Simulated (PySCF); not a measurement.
## Potential energy of ThS along the bond

Set-up: Th ANO-RCC-VDZP, S ANO-RCC-VDZP; spin-free X2C with a Gaussian nucleus (PySCF 2.14). Energies in eV from Th (6d2 7s2) + S in their ground configurations at the same level. State: singlet, about 0.2 electrons in the 5f shell (Mulliken).

All columns are r²SCAN. A positive dipole means Th(−)S(+).

```tsv
R (Å)	E (eV)	μ (D)	Mulliken charge on Th (basis-dependent)	HOMO (eV)	LUMO (eV)	Mayer bond order	⟨S²⟩
2.037	-4.001	-2.31	0.04	-4.04	-2.76	2.97	0.00
2.131	-5.165	-2.94	0.10	-4.14	-2.91	2.84	0.00
2.226	-5.817	-3.55	0.15	-4.25	-3.07	2.73	0.00
2.297	-6.057	-4.00	0.19	-4.33	-3.19	2.66	0.00
2.368	-6.135	-4.42	0.23	-4.40	-3.31	2.59	0.00
2.439	-6.089	-4.83	0.27	-4.48	-3.42	2.54	0.00
2.534	-5.885	-5.35	0.31	-4.57	-3.57	2.47	0.00
2.652	-5.475	-5.95	0.36	-4.68	-3.73	2.41	0.00
2.794	-4.855	-6.59	0.41	-4.80	-3.91	2.34	0.00
2.984	-3.945	-7.31	0.45	-4.93	-4.10	2.28	0.00
```

A fit through these points gives, at Re = 2.374 Å, μ = -4.46 D and dμ/dR = -5.87 D/Å; the reduced mass is 28.1 u.

Q: How strong is the fundamental in the double-harmonic approximation, I = 42.26·(dμ/dR)²/μred km/mol?

A: I = 42.26·(-5.87)²/28.1 = 51.8 km/mol at r²SCAN.

Spin–orbit coupling is left out, which matters for elements this heavy, above all for dissociation energies.
